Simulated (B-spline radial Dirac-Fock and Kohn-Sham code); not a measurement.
**Compton profile of U⁵⁺**

System: U⁵⁺ in the configuration [Rn] 5f1.

Input file task.json (cfg lists n, l and occupation; rrms is the nuclear radius in fm):

```json
{"items": [{
  "Z": 92,
  "q": 5,
  "cfg": [[1, 0, 2], [2, 0, 2], [2, 1, 6], [3, 0, 2], [3, 1, 6], [3, 2, 10], [4, 0, 2], [4, 1, 6], [4, 2, 10], [4, 3, 14], [5, 0, 2], [5, 1, 6], [5, 2, 10], [5, 3, 1], [6, 0, 2], [6, 1, 6]],
  "A": 238,
  "rrms": 5.8571,
  "do": ["scatter"],
  "s": [0.0, 0.05, 0.1, 0.15, 0.2, 0.25, 0.3, 0.35, 0.4, 0.45, 0.5, 0.6, 0.7, 0.8, 0.9, 1.0, 1.1, 1.2, 1.4, 1.6, 1.8, 2.0, 2.5, 3.0, 3.5, 4.0, 5.0, 6.0],
  "pz": [0, 0.1, 0.2, 0.3, 0.4, 0.5, 0.6, 0.8, 1.0, 1.2, 1.4, 1.6, 1.8, 2.0, 2.5, 3.0, 4.0, 5.0, 7.0, 10.0, 15.0, 20.0, 30.0, 40.0, 60.0, 100.0],
  "hv_scatter": [1000, 2000, 8047.8, 10000, 30000, 200000, 500000, 1000000]
}]}
```

Launch: `python xray_run.py task.json out`

Method: the impulse approximation on Dirac-Fock orbitals of the configuration average with a finite nucleus. Computed with a radial finite-basis atomic code. pz is in atomic units of momentum; subshell profiles are per electron, for a selection of subshells; open shells are spread over both j values by their weights.

| pz | J total | J 3d5/2 | J 4p1/2 | J 5d3/2 | J 6p3/2 |
| --- | --- | --- | --- | --- | --- |
| 0 | 9.095 | 0.0252 | 0.0724 | 0.143 | 0.389 |
| 0.2 | 9.028 | 0.0252 | 0.0724 | 0.143 | 0.388 |
| 0.3 | 8.939 | 0.0252 | 0.0724 | 0.143 | 0.386 |
| 0.4 | 8.809 | 0.0252 | 0.0724 | 0.143 | 0.380 |
| 0.5 | 8.635 | 0.0252 | 0.0724 | 0.143 | 0.369 |
| 0.6 | 8.419 | 0.0252 | 0.0724 | 0.143 | 0.351 |
| 0.8 | 7.882 | 0.0252 | 0.0723 | 0.143 | 0.298 |
| 1 | 7.270 | 0.0252 | 0.0723 | 0.142 | 0.229 |
| 1.2 | 6.675 | 0.0252 | 0.0722 | 0.141 | 0.159 |
| 1.4 | 6.161 | 0.0252 | 0.0720 | 0.139 | 0.101 |
| 1.6 | 5.746 | 0.0252 | 0.0718 | 0.136 | 0.0615 |
| 1.8 | 5.415 | 0.0252 | 0.0714 | 0.131 | 0.0389 |
| 2 | 5.137 | 0.0252 | 0.0710 | 0.125 | 0.0286 |
| 2.5 | 4.514 | 0.0252 | 0.0692 | 0.103 | 0.0248 |
| 3 | 3.904 | 0.0252 | 0.0664 | 0.0772 | 0.0220 |
| 4 | 2.937 | 0.0252 | 0.0578 | 0.0333 | 0.00860 |
| 5 | 2.410 | 0.0251 | 0.0461 | 0.0121 | 0.00293 |
| 7 | 1.795 | 0.0248 | 0.0228 | 0.00571 | 0.00221 |
| 10 | 1.088 | 0.0232 | 0.00667 | 0.00366 | 0.000528 |
| 15 | 0.5369 | 0.0173 | 0.00487 | 0.000542 | 0.000234 |
| 20 | 0.3078 | 0.0105 | 0.00256 | 0.000389 | 0.000102 |
| 30 | 0.1241 | 0.00281 | 0.000351 | 0.000192 | 1.67e-05 |
| 40 | 0.05971 | 0.000681 | 0.000286 | 5.51e-05 | 1.47e-05 |
| 60 | 0.01963 | 5.14e-05 | 0.000141 | 4.80e-06 | 4.49e-06 |
| 100 | 0.004639 | 1.00e-06 | 1.92e-05 | < 1e-6 | < 1e-6 |

J(0) = 9.095. The 6p3/2 subshell gives the largest part, 17 %.

Mean momentum ⟨p⟩ by subshell (a.u.): 1s1/2 111, 2s1/2 39.6, 2p1/2 51.3, 2p3/2 41.3, 3s1/2 19.6, 3p1/2 23.3, 3p3/2 20.3, 3d3/2 24.4, 3d5/2 23.5, 4s1/2 10.5, 4p1/2 11.8, 4p3/2 10.6, 4d3/2 11.9, 4d5/2 11.5, 4f5/2 12.5, 4f7/2 12.3, 5s1/2 5.21, 5p1/2 5.61, 5p3/2 5.04, 5d3/2 5.12, 5d5/2 4.95, 5f5/2 4.03, 5f7/2 3.96, 6s1/2 2.35, 6p1/2 2.44, 6p3/2 2.18.
